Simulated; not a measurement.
Input:

```yaml
crystal:
  periodic: [false, false, false]
  atoms:
    - { symbol: C, position_ang: [-0.6412, -1.5735, -0.7737] }
    - { symbol: C, position_ang: [0.2224, -0.8464, -0.0784] }
    - { symbol: C, position_ang: [1.583, -1.3702, 0.1418] }
    - { symbol: Si, position_ang: [-0.0631, 0.8417, 0.6912] }
    - { symbol: C, position_ang: [-0.5819, 2.0542, -0.639] }
    - { symbol: O, position_ang: [-1.3434, 0.668, 1.8255] }
    - { symbol: H, position_ang: [-1.6681, -1.154, -0.959] }
    - { symbol: H, position_ang: [-0.4153, -2.4799, -1.2266] }
    - { symbol: H, position_ang: [1.7642, -2.3327, -0.2755] }
    - { symbol: H, position_ang: [2.3706, -0.6936, -0.2404] }
    - { symbol: H, position_ang: [1.8036, -1.4974, 1.247] }
    - { symbol: H, position_ang: [1.1005, 1.3007, 1.4142] }
    - { symbol: H, position_ang: [-1.5376, 1.7843, -1.1725] }
    - { symbol: H, position_ang: [0.1968, 2.1761, -1.3364] }
    - { symbol: H, position_ang: [-0.7696, 3.0328, -0.1818] }
    - { symbol: H, position_ang: [-2.0439, 0.0672, 1.6078] }
basis:
  gaussian: { orbitals: STO-3G }
hamiltonian:
  xc: hf
relax:
  f_tol: 0.02
  max_steps: 50
```

Command:

```bash
$ dft run input.yaml --threads 1 --pin off --max-ram 2048MiB --backend cpu --events-out ev --progress --plain --runs-dir out
```

Hardware: 1 thread of Intel(R) Xeon(R) Platinum 8488C (Sapphire Rapids) (shared host).

Problem. Roughly how long does this run take, and how much memory?

Solution. 24 s, with a peak of 0.14 GiB, for 13 ionic steps.
